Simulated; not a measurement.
Species: the niobium ion Nb3+. Configuration: [Ar] 3d10 4s1 4p6 4d2 5s1 (not the ground configuration). Method: Dirac Kohn-Sham, revPBE, spin-unpolarised, spherical densities, finite nucleus; open shells fill j = l - 1/2 first; Fermi nuclear charge, rms radius 4.324 fm; computed with a radial shooting solver on a logarithmic mesh with Libxc functionals.

Spin-orbit splittings of the eigenvalues, e(l+1/2) - e(l-1/2), with zeta = 2 splitting/(2l+1) and mean radii in bohr:

shell  occ.  splitting (eV)  zeta (eV)  <r> j=l-1/2  <r> j=l+1/2
2p        6           95.78      63.85       0.1346       0.1391
3p        6           15.53      10.36       0.4382       0.4486
3d       10           2.896      1.158       0.4301       0.4336
4p        6           2.303      1.536        1.228        1.254
4d        2          0.2703     0.1081        1.608        1.619
4f        0        0.002060  0.0005884        3.699        3.701
5p        0          0.3914     0.2610        3.089        3.141
5d        0         0.04853    0.01941        4.219        4.234

The run behind this needed 0.12 s of wall time on one thread of Arm Neoverse V2. The host was shared with other jobs, which can slow a run.
